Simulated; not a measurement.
`C[CH](O)[GaH2]` + `[SiH3]S` → `S[SiH2][GaH2]` + `CCO` at 700 K and 1 bar (formal exchange of groups at a Ga–C bond).

Program: an electronic-structure code. Geometries: PBE0-D4/def2-TZVP. ΔE: electronic, gas phase. CCSD(T)/CBS is the MP2 limit (def2-TZVPP, def2-QZVPP) plus CCSD(T) − MP2 in def2-TZVPP, frozen cores. For Ga outer-core shells are correlated without core-valence functions, which leaves a few kJ/mol of doubt a bond. Scalar relativity is left out up to krypton. Each species was taken in one conformer, which may not be the lowest. Close contacts that the SMILES don't draw, and that count in the energies: Ga···O 2.32 Å in `C[CH](O)[GaH2]`.

```tsv
species	CCSD(T)/CBS energy (Eh)	H − E (kJ/mol)	S (J/(mol·K))
`C[CH](O)[GaH2]`	-2079.39695	292.9	448.7
`[SiH3]S`	-689.27336	135.5	340.5
`S[SiH2][GaH2]`	-2613.80410	174.6	455.8
`CCO`	-154.88256	262.0	346.5
```

H − E and S are ideal-gas, rigid-rotor, harmonic terms from PBE0-D4/def2-TZVP, for one conformer and one mirror image of each species. 1 Eh = 2625.50 kJ/mol, R = 8.31446 J/(mol·K).

Task: By hand: ΔE, ΔH, ΔS and ΔG.

Result: ΔE = (-2613.80410) + (-154.88256) − (-2079.39695) − (-689.27336) = -0.01635 Eh = -42.9 kJ/mol. Δ(H − E) = 174.6 + 262.0 − 292.9 − 135.5 = 8.2, so ΔH = -34.7 kJ/mol. ΔS = 455.8 + 346.5 − 448.7 − 340.5 = 13.1 J/(mol·K). ΔG = -34.7 − 700 × (13.1)/1000 = -43.9 kJ/mol.

Task: By hand: the equilibrium constant, and the temperature at which ΔG would vanish if ΔH and ΔS stayed fixed.

Result: log₁₀ K = −ΔG/(RT ln 10) = 3.3. ΔH and −TΔS have one sign here, so there is no such temperature.

The number of gas molecules stays the same, so ΔS is small and ΔH decides. A doubt of 5 kJ/mol in ΔE shifts log₁₀ K by 0.4 here. Other conformers and mirror images would add mixing entropy, several J/(mol·K) or more a flexible species. Modes under 60 cm⁻¹, often nearly free rotors, make the harmonic entropy too high. These are equilibria of isolated gas molecules and say nothing of rates. Largest T1 diagnostic: 0.013 (customary marks: 0.02 for closed shells, 0.045 for open ones).

Wall times of runs on species here (6 to 11 atoms): PBE0-D4/def2-TZVPP single point (4 runs), 1.6 to 4.1 s each on 2 threads; MP2/def2-QZVPP single point (4 runs), 5.5 to 15 s each on 2 threads, plus one NVIDIA H100 GPU for one of the runs; PBE0-D4/def2-TZVP relaxation (4 runs), 7.5 to 60 s each on 2 threads, plus one NVIDIA H100 GPU for one of the runs; PBE0-D4/def2-TZVP vibrational analysis (4 runs), 28 to 75 s each on 2 threads, plus one NVIDIA H100 GPU for one of the runs. They ran on AMD EPYC 7R13 or AMD EPYC 9R45 (where recorded). Some hosts and some GPUs were shared with other jobs. The program was a development build.
